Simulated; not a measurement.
A set of 12 reactions (group exchange), with CCSD(T)/CBS values in kJ/mol:

```json
{"reaction": "`[AlH2][SiH2][O][AlH][SiH3]` + `[CH2]1[CH2][AlH]1` → `[SiH3][AlH][Al]1[CH2][CH2]1` + `O[SiH2][AlH2]`", "ΔE": "178.7"}
{"reaction": "`CO[Si](O)(Cl)Cl` + `O[SiH2]/C=C/Cl` → `O[SiH2][Si](O)(Cl)Cl` + `CO/C=C/Cl`", "ΔE": "199.2"}
{"reaction": "`[SiH3][O][GeH2][O][SiH3]` + `C=C[SiH](O)O` → `C=C[Si](O)(O)[SiH3]` + `[OH][GeH2][O][SiH3]`", "ΔE": "109.7"}
{"reaction": "`[CH3][Al]([Br])[Br]` + `C=CCS` → `C=C(C)CS` + `[Br][AlH][Br]`", "ΔE": "33.1"}
{"reaction": "`c1cc[c]([GeH2][c]2ccccc2)cc1` + `C=O` → `[GeH3][c]1ccccc1` + `O=Cc1ccccc1`", "ΔE": "-20.6"}
{"reaction": "`CS[Si]O[SiH3]` + `CC(C)=O` → `C[Si]SC` + `CC(=O)O[SiH3]`", "ΔE": "95.1"}
{"reaction": "`FCO[SiH2][SeH]` + `C/N=C/O` → `O[SiH2]OCF` + `C/N=C/[SeH]`", "ΔE": "-22.6"}
{"reaction": "`OC[SeH]` + `[SiH3]Cl` → `OC[SiH2]Cl` + H₂Se", "ΔE": "-26.5"}
{"reaction": "`CC1=C[CH]1[SnH3]` + `C#CC(=N)S` → `N=[C](S)[SnH3]` + `C#CC1C=C1C`", "ΔE": "-13.6"}
{"reaction": "`[CH3][Al]([Cl])[GaH2]` + `C[SiH3]` → `C[SiH2][Al]([CH3])[Cl]` + `[GaH3]`", "ΔE": "28.8"}
{"reaction": "`N=C[SiH]1C=N1` + `FC(F)Br` → `Br[SiH]1C=N1` + `N=CC(F)F`", "ΔE": "-141.8"}
{"reaction": "`FB(F)B(F)F` + `O=CC1CO1` → `FB(F)C1CO1` + `O=CB(F)F`", "ΔE": "-16.6"}
```

Gas-phase electronic energies from the program, PBE0-D4/def2-TZVP geometries. CCSD(T)/CBS adds triple-zeta CCSD(T) − MP2 to the extrapolated MP2 energy (def2 sets, frozen cores). This one scheme is used for every species. Double bonds are as drawn, so ΔE can hold a change between cis and trans. DFT in def2-TZVPP. B3LYP here is the variant with VWN-RPA as its local correlation; programs differ in this. def2 core potentials past Kr. For Br, Ga, Ge, Se, Sn outer-core shells are correlated without core-valence functions, which leaves a few kJ/mol of doubt a bond. Scalar relativity is left out up to krypton. One conformer a species, not always the lowest. Close contacts that the SMILES don't draw, and that count in the energies: H···Al 1.82 Å in `[AlH2][SiH2][O][AlH][SiH3]`.

Give the mean, mean absolute and largest difference (level minus CCSD(T)/CBS, kJ/mol) for: PBE-D4, r2SCAN-D4, PBE0-D4, B3LYP-D4, ωB97M-V, PBE, r2SCAN, B3LYP, HF/def2-TZVPP, MP2/def2-TZVPP, CCSD/def2-TZVPP, CCSD(T)/def2-TZVPP, MP2/def2-QZVPP, HF/CBS(def2). (Estimate.)

Computed: 
```tsv
level	mean	mean absolute	largest
PBE-D4	-5.8	13.7	-37.3
r2SCAN-D4	-1.9	7.1	-19.2
PBE0-D4	-4.5	9.0	-24.2
B3LYP-D4	-1.8	4.8	-14.2
ωB97M-V	0.2	4.3	16.5
PBE	-7.2	15.6	-39.4
r2SCAN	-2.3	7.2	-22.3
B3LYP	-4.0	8.0	-31.0
HF/def2-TZVPP	-2.7	11.4	-41.8
MP2/def2-TZVPP	2.5	4.0	10.4
CCSD/def2-TZVPP	-0.8	2.1	-10.4
CCSD(T)/def2-TZVPP	-0.6	1.9	-5.8
MP2/def2-QZVPP	3.0	4.3	11.9
HF/CBS(def2)	-2.2	11.7	-39.2
```

The largest T1 diagnostic in the set is 0.017, for `[SiH3][AlH][Al]1[CH2][CH2]1` (customary mark 0.02).

CCSD(T)/CBS is a level of theory with its own doubt, and the functionals carry their triple-zeta basis error, so these figures describe this set and don't rank the functionals.

Wall times of runs on species here (3 to 25 atoms): PBE-D4/def2-TZVPP single point (48 runs), 0.4 to 12 s each on 2 to 11 threads, plus one NVIDIA H100 GPU for 7 of the runs; B3LYP-D4/def2-TZVPP single point (48 runs), 0.5 to 12 s each on 2 to 11 threads, plus one NVIDIA H100 GPU for 7 of the runs; B97M-V/def2-TZVPP single point (32 runs), 1.1 to 17 s each on 2 to 11 threads, plus one NVIDIA H100 GPU for 3 of the runs; MP2/def2-QZVPP single point (41 runs), 2.8 to 42 s each on 2 to 11 threads, plus one NVIDIA H100 GPU for 7 of the runs; PBE0-D4/def2-TZVP relaxation (48 runs), 2.3 s to 2.8 min each on 2 to 11 threads, plus one NVIDIA H100 GPU for 9 of the runs; PBE0-D4/def2-TZVP vibrational analysis (30 runs), 4 s to 5 min each on 2 to 8 threads, plus one NVIDIA H100 GPU for 2 of the runs. They ran on various AMD EPYC, Arm Neoverse and Intel Xeon processors (where recorded). Some hosts and some GPUs were shared, and the program was a development build.
